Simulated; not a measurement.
Species: Ho14+. Configuration: [Kr] 4d10 4f6 6s1 (not the ground configuration).

Method: Dirac Kohn-Sham, PW91, spin-unpolarised, spherical densities, finite nucleus; open shells fill j = l - 1/2 first; Fermi nuclear charge, rms radius 5.2022 fm; computed with a radial shooting solver on a logarithmic mesh with Libxc functionals.

Energy parts (hartree):
part                       energy
total                 -12560.9958
kinetic                13823.9582
electron-nucleus      -30417.4778
Hartree                 4294.3643
exchange-correlation    -261.8405

Orbitals (lengths in bohr, moments of r in powers of bohr):
orbital  occ.  eigenvalue (hartree)      <r^2>       <r^4>      <r>  small-component weight
1s1/2       2             -2048.439  0.0005882   9.257e-07  0.02074                6.27e-02
2s1/2       2             -351.9481   0.009111   0.0001441  0.08754                1.40e-02
2p1/2       2             -335.5841   0.006580  0.00008840  0.07289                1.40e-02
2p3/2       4             -304.0805   0.007803   0.0001195  0.08006                1.29e-02
3s1/2       2             -87.46929    0.06024    0.005485   0.2293                4.49e-03
3p1/2       2             -80.29897    0.05582    0.004935   0.2190                4.43e-03
3p3/2       4             -73.71429    0.06269    0.006172   0.2325                4.11e-03
3d3/2       4             -61.39827    0.04953    0.004366   0.2052                3.99e-03
3d5/2       6             -59.95999    0.05144    0.004678   0.2094                3.90e-03
4s1/2       2             -26.06682     0.2953      0.1253   0.5117                1.48e-03
4p1/2       2             -23.19357     0.3060      0.1378   0.5191                1.41e-03
4p3/2       4             -21.65227     0.3395      0.1690   0.5471                1.30e-03
4d3/2       4             -16.88454     0.3680      0.2105   0.5653                1.14e-03
4d5/2       6             -16.59253     0.3795      0.2234   0.5743                1.12e-03
4f5/2       6             -10.72351     0.4438      0.3564   0.6130                8.40e-04
4f7/2       0             -10.66879     0.4496      0.3651   0.6172                8.31e-04
6s1/2       1              -6.11744      3.650       17.62    1.814                2.39e-04

The highest occupied level is 6s1/2 at -166.46 eV. The configuration is held as typed, so some empty levels lie below it. The electron density at the nucleus is 8.05e+05 e/bohr^3.

Time and hardware: the calculation behind this took 0.18 s of wall time on one thread (processor not recorded).
